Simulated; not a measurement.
Q: Species: Ac22+. Configuration: [Kr] 4d10 4f14 5s2 5p5 (the NIST ground configuration). Method: Dirac Kohn-Sham, exchange-only PBE, spin-unpolarised, spherical densities, finite nucleus; open shells fill j = l - 1/2 first; Fermi nuclear charge, rms radius 5.6697 fm; computed with a radial shooting solver on a logarithmic mesh with Libxc functionals. Some entries of the table are withheld. Estimate them.

orbital,occ.,eigenvalue (hartree),<1/r> (bohr^-1),r(max) (bohr)
1s1/2,2,-3942.394,115.6,0.008617
2s1/2,2,-742.5498,29.03,0.05104
2p1/2,2,-716.5534,29.01,(1)
2p3/2,4,-597.0940,21.93,(2)
3s1/2,2,-198.9339,10.61,0.1438
3p1/2,2,-187.0124,10.52,(3)
3p3/2,4,-159.6882,8.658,(4)
3d3/2,4,-140.3951,8.563,0.1159
3d5/2,6,-134.7476,8.173,0.1205
4s1/2,2,-62.87716,4.556,0.3203
4p1/2,2,-57.52779,4.451,0.3164
4p3/2,4,-50.45465,3.811,0.3496
4d3/2,4,-41.80717,3.634,(5)
4d5/2,6,-40.48306,3.499,(6)
4f5/2,6,-29.13872,3.236,0.2969
4f7/2,8,-28.79775,3.186,0.3011
5s1/2,2,-26.34699,2.122,0.6560
5p1/2,2,-24.18817,2.036,0.6722
5p3/2,3,-22.24684,1.823,0.7319

A: 
(1) 2p1/2 r(max) (bohr): 0.03671
(2) 2p3/2 r(max) (bohr): 0.04526
(3) 3p1/2 r(max) (bohr): 0.1333
(4) 3p3/2 r(max) (bohr): 0.1503
(5) 4d3/2 r(max) (bohr): 0.3376
(6) 4d5/2 r(max) (bohr): 0.3473

Run time: the calculation behind this took 0.12 s on one thread (processor not recorded).
